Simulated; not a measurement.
C3H3BN2, SMILES `CB(C#N)C#N` at its PBE0-D4/def2-TZVP geometry, where that method's forces vanish. Charge 0, multiplicity 1.

```xyz
9

C    -1.0290    0.0255   -0.6399
B     0.2872    0.0386    0.1668
C     0.2968    0.2842    1.6791
N     0.2692    0.4761    2.8152
C     1.6375   -0.2482   -0.4981
N     2.6372   -0.4634   -1.0296
H    -1.3896   -1.0157   -0.6008
H    -1.8150    0.6383   -0.1977
H    -0.8943    0.2646   -1.6951
```

Question: What forces (eV/Å) does ωB97M-V/def2-TZVPP give on these atoms? (Estimate.)

Answer: Computed: 
```
C1  -0.079 -0.017 -0.044
B2  -0.146  0.007 -0.091
C3  -0.015  0.072  0.438
N4   0.008 -0.047 -0.276
C5   0.383 -0.085 -0.208
N6  -0.242  0.051  0.129
H7   0.036  0.075  0.001
H8   0.065 -0.043 -0.035
H9  -0.009 -0.015  0.085
```

Wall-clock times of runs on this molecule (9 atoms): PBE0-D4/def2-TZVPP single point, 4.4 s; PBE0-D4/def2-TZVP vibrational analysis, 3.6 min. They ran on 2 threads (processor not recorded). The program was a development build.
